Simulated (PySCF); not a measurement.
# Vertical ionisation of several complexes

Computed with PySCF 2.14.0, PBE0, def2-SVP on the ligands and scalar-relativistic core potentials on the metal (def2; Stuttgart 1997 for actinides; CRENBL for Ra), no spin-orbit coupling, vacuum. One electron is taken off at the relaxed geometry; the lower of the one or two spin states computed is given. Charges are Mulliken's.

The compounds:

```tsv
compound	state	point group	M–first ligand (Å)
[PbCl3(NH3)]−	singlet	Cs	2.614
[AuH2]−	singlet	D∞h	1.666
[La(NH2)4]−	singlet	S4	2.400
[RaOF]−	singlet	Cs	2.217
[Ra(OH)3]−	singlet	C3v	2.473
```

Q: Order them by vertical ionisation energy, lowest first.
A. [RaOF]−
B. [AuH2]−
C. [Ra(OH)3]−
D. [La(NH2)4]−
E. [PbCl3(NH3)]−

A: A (0.82 eV), D (2.77 eV), C (3.19 eV), B (3.37 eV), E (4.59 eV).

Q: What are the other results?

A: 
```json
{"compound": "[PbCl3(NH3)]−", "ionisation energy (eV)": "4.59", "−ε(HOMO) (eV)": "2.72", "state after": "doublet", "change of charge on M (e)": "0.21", "spin on M after (e)": "0.13"}
{"compound": "[AuH2]−", "ionisation energy (eV)": "3.37", "−ε(HOMO) (eV)": "1.14", "state after": "doublet", "change of charge on M (e)": "0.46", "spin on M after (e)": "-0.14"}
{"compound": "[La(NH2)4]−", "ionisation energy (eV)": "2.77", "−ε(HOMO) (eV)": "1.19", "state after": "doublet", "change of charge on M (e)": "0.27", "spin on M after (e)": "-0.14"}
{"compound": "[RaOF]−", "ionisation energy (eV)": "0.82", "−ε(HOMO) (eV)": "-0.19", "state after": "doublet", "change of charge on M (e)": "0.76", "spin on M after (e)": "0.04"}
{"compound": "[Ra(OH)3]−", "ionisation energy (eV)": "3.19", "−ε(HOMO) (eV)": "1.50", "state after": "doublet", "change of charge on M (e)": "0.35", "spin on M after (e)": "-0.12"}
```

One start shape was tried for each compound. Distances are means of the shortest metal–ligand contacts. Small gap, closed shell not tested for a spin-broken solution: [RaOF]−. Open shells may have lower solutions than those found. Not shown here to be minima: [La(NH2)4]−.

Cost: 13 timed runs behind this (inputs of 3 to 13 atoms) took 1 s to 3.6 min of wall time each (median 8.6 s), on 2 threads of various Arm Neoverse and Intel Xeon processors. The hosts were shared with other jobs, which can slow a run.
